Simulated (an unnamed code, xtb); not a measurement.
**Ranking isomers of C3H11GeN**

9 gas-phase structures of C3H11GeN, from a drawn sample of its isomers (lower ones may exist). Each was relaxed with GFN2-xTB; where two conformers were screened, the lower at r2SCAN-D4/def2-SVP is listed:

A. `C[NH][GeH]([CH3])[CH3]`, a singlet
B. `CC(C)[NH][GeH3]`, a singlet
C. `C[CH2][GeH2][NH]C`, a singlet
D. `C[CH](C)[GeH2][NH2]`, a singlet
E. `[CH3][GeH2][N](C)C`, a singlet
F. `C[CH2][Ge@H]([CH3])[NH2]`, a singlet
G. `CC[CH2][GeH2][NH2]`, a singlet
H. `CC[N](C)[GeH3]`, a singlet
I. `CCC[NH][GeH3]`, a singlet

Q: Estimate their order in r2SCAN-D4/def2-SVP energy at these geometries, lowest first.

A: Calculated order at r2SCAN-D4/def2-SVP: F (0.0), A (6.3), G (7.3), D (7.7), B (15.4), C (15.4), I (17.2), E (17.5), H (23.3) kcal/mol. Less than 1 kcal/mol parts A and G; G and D; B and C; I and E, so the order within those pairs means little.

Energies above the lowest of each column, in kcal/mol; the last columns are at PBE0-D3(BJ)/def2-SVP geometries and were run for some of them only (a dash: not run or not comparable):

| structure | GFN2-xTB | HF/STO-3G | r2SCAN-D4/def2-SVP | PBE0-D3(BJ)/def2-SVP | CCSD(T)/def2-SVP + ΔMP2/def2-TZVPP |
| --- | --- | --- | --- | --- | --- |
| F | 9.8 | 0.0 | 0.0 | 0.0 | 0.0 |
| A | 11.6 | 0.0 | 6.3 | 6.1 | 7.9 |
| G | 5.3 | 8.1 | 7.3 | 6.7 | 8.8 |
| D | 6.5 | 9.5 | 7.7 | 7.0 | 8.8 |
| B | 0.0 | 12.6 | 15.4 | 14.6 | – |
| C | 10.5 | 10.0 | 15.4 | 14.4 | – |
| I | 1.4 | 12.7 | 17.2 | – | – |
| E | 8.6 | 10.3 | 17.5 | – | – |
| H | 3.0 | 15.6 | 23.3 | – | – |

CCSD(T)/def2-SVP + ΔMP2/def2-TZVPP puts F lowest of those it was run on; GFN2-xTB picks B. Flexible structures stand in one conformer each, not always the lowest. Frequencies (GFN2-xTB) were run for A, D, F, G alone. The ΔMP2 step shifts differences by up to 3.2 kcal/mol, which makes them less sure. ΔMP2 is the change of the MP2 energy from the smaller to the larger basis.

Over these structures GFN2-xTB departs from r2SCAN-D4/def2-SVP by 8.1 kcal/mol on average once a common shift is removed. The r2SCAN-D4/def2-SVP energy: about 2 s on a shared host (unnamed code, xtb 6.7.1).

Hardware for the timed runs behind this: 4 threads of Arm Neoverse V1. The machines were shared with other jobs. The unnamed code was a development build.
